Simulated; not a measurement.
Values are calculated unless marked as measured or tabulated.
The zirconium ion Zr2+, 38 electrons, occupied as [Kr] 4d2 (the NIST ground configuration). Code: a radial shooting solver on a logarithmic mesh with Libxc functionals. Model: scalar-relativistic Kohn-Sham, PBE, spin-polarised, spherical densities, finite nucleus; open shells are filled with parallel spins first (spin-orbit coupling, left out, can overturn this in heavy ions); Fermi nuclear charge, rms radius 4.2694 fm.

Unscreened Slater integrals over Kohn-Sham orbitals (hartree). They are taken over the spin-up orbitals.

| integral | value |
|---|---|
| F0(4d,4d) | 0.45399 |
| F2(4d,4d) | 0.22710 |
| F4(4d,4d) | 0.14742 |
| F0(4d,4p) | 0.52876 |
| F2(4d,4p) | 0.25018 |
| G1(4d,4p) | 0.30423 |
| G3(4d,4p) | 0.18434 |
| F0(4d,4s) | 0.54669 |
| G2(4d,4s) | 0.20925 |
| F0(4d,3d) | 0.61859 |
| F2(4d,3d) | 0.096800 |
| F4(4d,3d) | 0.039856 |
| G0(4d,3d) | 0.030807 |
| G2(4d,3d) | 0.033738 |
| G4(4d,3d) | 0.025140 |
| F0(4p,4p) | 0.65880 |
| F2(4p,4p) | 0.34671 |
| F0(4p,4s) | 0.69554 |
| G1(4p,4s) | 0.47004 |
| F0(4p,3d) | 0.85519 |
| F2(4p,3d) | 0.19068 |
| G1(4p,3d) | 0.061243 |
| G3(4p,3d) | 0.058549 |
| F0(4s,4s) | 0.74009 |
| F0(4s,3d) | 0.94377 |
| G2(4s,3d) | 0.077149 |
| F0(3d,3d) | 2.0162 |
| F2(3d,3d) | 0.98663 |
| F4(3d,3d) | 0.62539 |

Derived for the open shells (J is the average intra-shell exchange parameter used in DFT+U). 4d: Racah B = F2/49 - 5 F4/441 = 0.002963 hartree, C = 35 F4/441 = 0.01170 hartree, C/B = 3.95, F4/F2 = 0.649, J = (F2 + F4)/14 = 0.02675 hartree.

Time and hardware: the calculation behind this needed 0.24 s of wall time on one thread (processor not recorded).
